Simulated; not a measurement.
Isolated molecules relaxed with PBE0-D4/def2-TZVP; ΔE leaves out vibrations. CCSD(T)/CBS is the MP2 limit (def2-TZVPP, def2-QZVPP) plus CCSD(T) − MP2 in def2-TZVPP, frozen cores. DFT in def2-TZVPP. B3LYP here is the variant with VWN-RPA as its local correlation; programs differ in this. One conformer a species, not always the lowest.

Consider the formal exchange of groups at the Si–S bond: `S[SiH]1C=C1` + `O[SiH2]OCF` → `O[SiH2]O[SiH]1C=C1` + `FCS`.

```csv
level,ΔE (kJ/mol),difference from CCSD(T)/CBS
PBE-D4,-49.3,12.3
ωB97M-V,-59.2,2.4
B2PLYP,-61.6,0.0
PBE,-49.5,12.1
PBE0,-51.8,9.8
B3LYP,-61.1,0.5
SCS-MP2/def2-TZVPP,-62.3,-0.7
CCSD/def2-TZVPP,-60.7,0.9
CCSD(T)/def2-TZVPP,-58.6,3.0
CCSD/CBS(def2),-63.7,-2.1
CCSD(T)/CBS,-61.6,0
```

Largest T1 diagnostic among the species: 0.012.

In def2-TZVPP, CCSD(T) changes the Hartree–Fock value by +6.3 kJ/mol (the triples alone add +2.1 kJ/mol) and MP2 changes it by +4.7 kJ/mol.

CCSD(T)/CBS has its own doubt, a few kJ/mol and more with outer-core shells, so smaller differences from it don't rank the levels.

Wall times of runs on species here (6 to 12 atoms): PBE-D4/def2-TZVPP single point (4 runs), 1.4 to 3.5 s each; CCSD(T)/def2-TZVPP single point (4 runs), 14 s to 6 min each. They ran on 2 to 4 threads of Arm Neoverse N1 or Arm Neoverse V1. The hosts were shared, and the program was a development build.
